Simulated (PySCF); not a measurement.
# Computed properties of Bi(F)2(Et) (C2H5BiF2), SMILES C[CH2][Bi]([F])[F]

Bi(F)2(Et) (C2H5BiF2), SMILES C[CH2][Bi]([F])[F]. Geometry: PBE0-D3(BJ)/def2-SVP. The structure was generated by enumeration; whether it is a known compound was not checked. The def2 effective core potentials stand for the cores of Bi; spin–orbit coupling is left out. Other conformers were not sampled. All values are computed for the isolated molecule unless a solvent is named; none is compared with measurement here.

**Structure.** The optimised structure has Cs symmetry. All 24 harmonic modes at PBE0-D3(BJ)/def2-SVP (PySCF) are real, so it is a minimum. With heavy atoms numbered as in [Bi:1]([F:2])([F:3])[CH2:4][CH3:5], the shortest bond between them is C4–C5 at 1.518 Å and the longest Bi1–C4 at 2.263 Å.

**Vibrations.** The strongest infrared lines (harmonic, unscaled, degenerate partners summed) lie at 573 cm⁻¹ (66 km/mol, F 91 %, Bi 9 %), 583 cm⁻¹ (49 km/mol, F 92 %, Bi 8 %), 3052 cm⁻¹ (28 km/mol, H 97 %). The softest mode is at 58 cm⁻¹ and the zero-point energy is 42.9 kcal/mol.

**Electronic structure.** B3LYP/def2-TZVP (PySCF) places the frontier levels at -7.30 and -1.76 eV, a gap of 5.54 eV, and gives a dipole moment of 4.44 D and a mean polarisability of 66.1 bohr³. PBE/def2-TZVP (PySCF) at the same geometry gives -6.33 and -2.22 eV, so its gap is 1.43 eV narrower. An orbital gap is neither the optical nor the fundamental gap.

**Excitations.** TDA-ωB97X/def2-SVPD (PySCF) has S1 at 4.88 eV (254 nm, f = 0.020, weak); the most intense of the 10 singlets computed lies at 7.34 eV (f = 0.76). T1 (TDA) is at 4.41 eV, 0.47 eV under S1. TDA-PBE/def2-SVPD (PySCF) puts S1 at 4.31 eV. No vertical singlet excitation falls in the visible range (under 3.1 eV).
